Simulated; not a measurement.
The cluster Si6C⁻, relaxed as a doublet with UKS PBE-D4/def2-SVPD, starting from the GFN1-xTB geometry. Force threshold 0.02 eV/Å.

The structure comes from a short search, and lower isomers may exist.

Start:

```xyz
7

C     0.963    0.522    1.269
Si   -1.697   -0.391   -0.905
Si    0.370    0.047   -1.934
Si    2.452   -0.082    2.065
Si   -0.291    1.268    0.159
Si    1.919   -0.392   -0.213
Si   -3.716   -0.971   -0.441
```

```
step  energy (eV)  largest force component (eV/Å)  SCF passes
   1  -48259.9702                           0.750          49
   2  -48260.1381                           0.333          40
   3  -48260.2162                           0.236          39
   4  -48260.2774                           0.302          35
   5  -48260.3627                           0.468          33
   6  -48260.4978                           0.534          33
   7  -48260.7075                           0.543          34
   8  -48260.9701                           0.498          32
   9  -48261.2399                           0.458          35
  10  -48261.3045                           0.625          32
  11  -48261.3301                           0.108          27
  12  -48261.3333                           0.066          27
  13  -48261.3346                           0.042          27
  14  -48261.3348                           0.020          27
```

Force components are those of the run's own axes.

End:

```xyz
7

C     0.6828    0.4507    1.1898
Si   -1.1232   -1.2679   -1.1267
Si    0.2333    0.5172   -2.0078
Si    2.0682   -0.1491    2.0937
Si   -0.7287    1.0124    0.1303
Si    1.6449   -0.4814   -0.2486
Si   -2.7772   -0.0820   -0.0307
```

Bonds formed: Si5–Si7 (atoms count from 1). The end is the same structure that another start reached.

No frequencies were taken in this run, so the end may be a saddle point.

Run time 49 s (4 threads of Arm Neoverse V1 on a shared host).
